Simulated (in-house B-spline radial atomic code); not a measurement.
Ionisation energies along the 16-electron series, configuration [Ne] 3s2 3p4, as differences of self-consistent energies. Dirac energy differences include first-order Breit, QED and recoil terms. NIST's values go from ground level to ground level; the uncertainty of those that are theory runs from under 0.1 % in few-electron ions to several per cent in heavy many-electron ones. Computed with a B-spline radial code for spherical atoms: Dirac-Hartree-Fock, average of the configuration, finite nuclei.

For ions that NIST doesn't list, the configuration is carried over from the isoelectronic series.

```csv
ion,configuration after,ionisation energy (eV),IE/(q+1)² (eV),Breit and QED recoil part (eV),tabulated value (eV),tabulated kind,computed minus tabulated (eV)
Bh91+,[Ne] 3s2 3p3,15079.0,1.7816,-32.094,14300,tabulated theory,779
Hs92+,[Ne] 3s2 3p3,15434.1,1.7845,-33.357,14600,tabulated theory,834
Mt93+,[Ne] 3s2 3p3,15795.0,1.7876,-34.664,14900,tabulated theory,895
Ds94+,[Ne] 3s2 3p3,16162.0,1.7908,-36.019,15300,tabulated theory,862
Rg95+,[Ne] 3s2 3p3,16535.2,1.7942,-37.421,-,-,-
Cn96+,[Ne] 3s2 3p3,16914.8,1.7977,-38.872,-,-,-
Fl98+,[Ne] 3s2 3p3,17693.6,1.8053,-41.924,-,-,-
Mc99+,[Ne] 3s2 3p3,18093.3,1.8093,-43.526,-,-,-
Lv100+,[Ne] 3s2 3p3,18500.2,1.8136,-45.181,-,-,-
Ts101+,[Ne] 3s2 3p3,18914.3,1.818,-46.889,-,-,-
Og102+,[Ne] 3s2 3p3,19336.1,1.8226,-48.651,-,-,-
```

Where a p, d or f electron is removed, the computed value is a mean over both j, so it misses the tabulated one by a part of the spin-orbit splitting; averaging over terms and missing correlation add to the gap, relatively most at low charge.

Run times: 22 timed runs behind this took 0.3 to 0.75 s of wall time each (median 0.41 s), on one thread (processor not recorded).
